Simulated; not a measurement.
Values are calculated unless marked as measured or tabulated.
Th V, 86 electrons, occupied as [Rn]. Level of theory: scalar-relativistic Kohn-Sham, LDA (Slater exchange, Perdew-Wang correlation), spin-unpolarised, spherical densities, finite nucleus; Fermi nuclear charge, rms radius 5.7848 fm (a radial shooting solver on a logarithmic mesh with Libxc functionals).

Radial electron density D(r) = 4 pi r^2 rho(r):

```
   r/bohr * D(r) (the largest magnitude, 175, reaches the edge; | marks zero)
 0.001163 |       *
 0.001343 |        *
 0.001551 |          *
 0.001806 |            *
 0.002086 |              *
 0.002409 |                 *
 0.002782 |                    *
 0.003239 |                       *
  0.00374 |                          *
 0.004319 |                              *
 0.005029 |                                 *
 0.005807 |                                    *
 0.006707 |                                      *
 0.007808 |                                       *
 0.009017 |                                       *
  0.01041 |                                       *
  0.01212 |                                      *
    0.014 |                                    *
  0.01617 |                                   *
  0.01882 |                                   *
  0.02174 |                                    *
  0.02511 |                                       *
  0.02923 |                                            *
  0.03376 |                                                 *
  0.03898 |                                                     *
  0.04538 |                                                      *
  0.05241 |                                                    *
  0.06053 |                                               *
   0.0699 |                                           *
  0.08138 |                                           *
  0.09398 |                                              *
   0.1085 |                                                  *
   0.1264 |                                                    *
   0.1459 |                                               *
   0.1685 |                                       *
   0.1962 |                                *
   0.2266 |                               *
   0.2617 |                                  *
   0.3046 |                                    *
   0.3518 |                                 *
   0.4063 |                          *
    0.473 |                 *
   0.5463 |             *
   0.6309 |           *
   0.7345 |          *
   0.8482 |        *
   0.9796 |      *
     1.14 |    *
    1.317 |  *
    1.521 |  *
    1.757 | *
    2.045 |*
    2.362 |*
    2.727 *
    3.175 *
    3.667 *
    4.235 *
     4.93 *
    5.694 *
```

D(r) has 4 maxima, at r = 0.00895, 0.0436, 0.121, 0.302 bohr, and minima at 0.0179, 0.0769, 0.216 bohr, inside which lie 1.85, 10.83, 30.08 electrons.

The run behind this took 0.19 s of wall time on one thread (processor not recorded).
